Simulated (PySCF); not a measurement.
Molecule: `[GeH]1([PH2])[CH2]C=C[CH2]1`, C4H9GeP.

Cartesian coordinates in Å; atom numbers follow the order of the lines, from 1:
```xyz
15

P     2.3750    1.2374   -1.4694
Ge    0.7077    0.9593    0.1295
C    -1.0813    0.9870   -0.7022
C    -1.5758   -0.4104   -0.4512
C    -0.8432   -1.2788    0.2629
C     0.4896   -0.8746    0.8289
H     2.0975   -0.0263   -2.0786
H     3.4051    0.7017   -0.6347
H     0.9060    2.0283    1.2231
H    -1.0460    1.2265   -1.7779
H    -1.7367    1.7435   -0.2380
H    -2.5474   -0.7145   -0.8577
H    -1.2140   -2.2950    0.4413
H     0.4892   -0.8930    1.9323
H     1.2991   -1.5493    0.5053
```

Geometry PBE0-D3(BJ)/def2-SVP throughout; GIAO in PySCF 2.14, gas phase, one conformer, non-relativistic; equivalent atoms averaged; functional PBE0.

Question: How do the shifts δ (against H3PO4, GeMe4, TMS at the same level) depend on the basis set? (ppm; last column core-seconds on shared hosts with different chips, so compare them loosely)

Answer: 
| basis set | functions | P1 | Ge2 | C4/C5 | C3/C6 | H12/H13 | H9 | H11/H14 | H10/H15 | H7/H8 | core-s |
| --- | --- | --- | --- | --- | --- | --- | --- | --- | --- | --- | --- |
| STO-3G | 56 | -198.9 | 2.5 | 115.7 | 17.0 | 5.53 | 2.20 | 1.26 | 0.99 | 0.08 | 6.1 |
| 6-31G | 94 | -267.3 | -1.0 | 129.7 | 22.7 | 6.16 | 5.05 | 2.12 | 1.60 | 1.43 | 12 |
| 6-31G* | 124 | -227.4 | -27.5 | 127.9 | 21.6 | 5.94 | 5.01 | 1.98 | 1.59 | 1.73 | 17 |
| cc-pVDZ | 146 | -234.9 | -31.5 | 133.1 | 22.3 | 6.03 | 4.78 | 1.97 | 1.52 | 1.39 | 25 |
| def2-SVP | 151 | -240.7 | -33.6 | 132.2 | 20.2 | 5.89 | 4.73 | 1.86 | 1.42 | 1.45 | 23 |
| pcSseg-1 | 178 | -273.0 | -49.4 | 139.9 | 21.9 | 6.06 | 4.72 | 1.97 | 1.51 | 1.63 | 42 |
| def2-TZVP | 263 | -282.7 | -49.4 | 139.6 | 22.2 | 6.25 | 5.00 | 2.01 | 1.57 | 1.67 | 64 |

Question: Which nucleus moves most, in ppm?

Answer: P1 (phosphorus bonded to Ge, 2 H): from -282.7 ppm with def2-TZVP to -198.9 ppm with STO-3G. The smallest spread is 0.61 ppm, at H10/H15. Proton shifts span only some 12 ppm, so a few tenths of a ppm matter as much there as several ppm in carbon.

Question: Taking the largest basis, def2-TZVP (263 functions), as the yardstick, rank the others by their worst heavy-atom deviation.

Answer: pcSseg-1 9.7 ppm (178 functions), def2-SVP 42.0 ppm (151 functions), cc-pVDZ 47.8 ppm (146 functions), 6-31G 48.4 ppm (94 functions), 6-31G* 55.3 ppm (124 functions), STO-3G 83.8 ppm (56 functions).

Relativistic effects, spin–orbit coupling among them, are left out; they matter for Ge and for the light atoms bonded to it.

A small basis that lands close on one nucleus may do so by chance; judge by the trend and by all nuclei.
